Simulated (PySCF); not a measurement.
Computed with PySCF 2.14.0, delta-SCF UKS SCAN, pcX-2 on the ionised atom, pcseg-1 elsewhere, spin-free X2C. Geometries: PBE0-D3(BJ)/def2-SVP; isolated species, one conformer each. Kα1 is taken as the energy difference of the 1s-hole and 2p3/2-hole states at the ground state's geometry. The 2p values add to the ΔSCF energy of one spin-free hole a correction within the shell (spin–orbit coupling, ligand field).

```tsv
site	Si 2p3/2 (eV)
silicon in `C=CCc1ccn([SiH3])c1`	107.49
Si3 in `[H]/[N:1]=[CH:2]\[SiH:3]([SiH3:4])[SiH3:5]`	106.33
silicon in `FC[Si@@H]1CCCO1`	106.95
silicon in `C=C(O[SiH3])[C@H](C)F`	107.87
```

What are the Si 1s binding energies, and the Kα1 emission energies that follow?

```tsv
site	bonded to	1s (eV)	2p3/2 (eV)	Kα1 = 1s − 2p3/2 (eV)
Si3 in `[H]/[N:1]=[CH:2]\[SiH:3]([SiH3:4])[SiH3:5]`	C, H and 2 Si	1845.97	106.33	1739.64
silicon in `FC[Si@@H]1CCCO1`	O, 2 C and H	1846.80	106.95	1739.85
silicon in `C=CCc1ccn([SiH3])c1`	N and 3 H	1847.33	107.49	1739.84
silicon in `C=C(O[SiH3])[C@H](C)F`	O and 3 H	1847.73	107.87	1739.86
```

Ranges: 1s 1.76 eV, 2p3/2 1.54 eV, Kα1 0.22 eV. A straight-line fit of 1s on 2p3/2 has slope 1.13.

Time and hardware: 4 timed runs behind this (inputs of 14 to 20 atoms) took 76 s to 7.2 min of wall time each, on one thread of various AMD EPYC, Arm Neoverse and Intel Xeon processors. The hosts were shared, so the times are rough.
